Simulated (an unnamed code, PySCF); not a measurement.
Bond stretch in ClLi, triplet (an excited spin state: the ground state is a singlet).

- FCI = full CI/cc-pVDZ, frozen core (unnamed code)
- ROMP2 = MP2 on ROHF/cc-pVDZ, frozen core run with the unnamed code
- ROCCSD = CCSD on ROHF/cc-pVDZ, frozen core in the unnamed code
- ROCCSD(T) = unnamed code with CCSD(T) on ROHF/cc-pVDZ, frozen core
- UMP2 = MP2 on UHF/cc-pVDZ, frozen core (unnamed code)
- UCCSD = CCSD on UHF/cc-pVDZ, frozen core (unnamed code)
- UCCSD(T) = CCSD(T) on UHF/cc-pVDZ, frozen core (unnamed code)
- ROCCSDT = CCSDT on ROHF/cc-pVDZ, frozen core in the unnamed code
- ROCCSDT(Q) = CCSDT(Q)/B on ROHF/cc-pVDZ, frozen core in the unnamed code
- UCCSDT = CCSDT on UHF/cc-pVDZ, frozen core (unnamed code)
- UCCSDT(Q) = CCSDT(Q) on UHF/cc-pVDZ, frozen core run with the unnamed code
- UKS-B3LYP = unrestricted B3LYP/cc-pVDZ (unnamed code)
- UKS-B3LYP/6-31G* = PySCF 2.14.0 with unrestricted B3LYP/6-31G*, spherical d

Minimum and curvature come from a quartic fit to the scan points round the minimum, the wavenumber from the most abundant isotopes. The energy at the longest distance isn't given for restricted levels, nor where a curve turns over.

```tsv
method	R at the minimum / Å	force constant / mdyn Å⁻¹	E(7.81 Å) − E(min) / kJ/mol	harmonic wavenumber / cm⁻¹
FCI	4.817	0.00123	0.8	18.9
ROMP2	5.024	0.00123	—	18.9
ROCCSD	4.906	0.00118	—	18.5
ROCCSD(T)	4.851	0.00127	—	19.2
UMP2	5.026	0.00125	0.6	19.0
UCCSD	4.908	0.00118	0.7	18.5
UCCSD(T)	4.852	0.00128	0.8	19.2
ROCCSDT	4.824	0.00124	—	19.0
ROCCSDT(Q)	4.817	0.00123	—	18.9
UCCSDT	4.824	0.00124	0.8	19.0
UCCSDT(Q)	4.817	0.00123	0.8	18.9
UKS-B3LYP	4.050	0.00185	1.3	23.2
UKS-B3LYP/6-31G*	4.692	0.00122	0.5	18.8
```

A dash marks a restricted level, for which the energy at the longest distance isn't given.

UKS-B3LYP puts the minimum far from FCI's (4.050 against 4.817 Å), but the well is only about 1 kJ/mol deep, so small energy differences move it a long way. No counterpoise correction was applied, and in these small basis sets the superposition error can be a large part of so shallow a well.
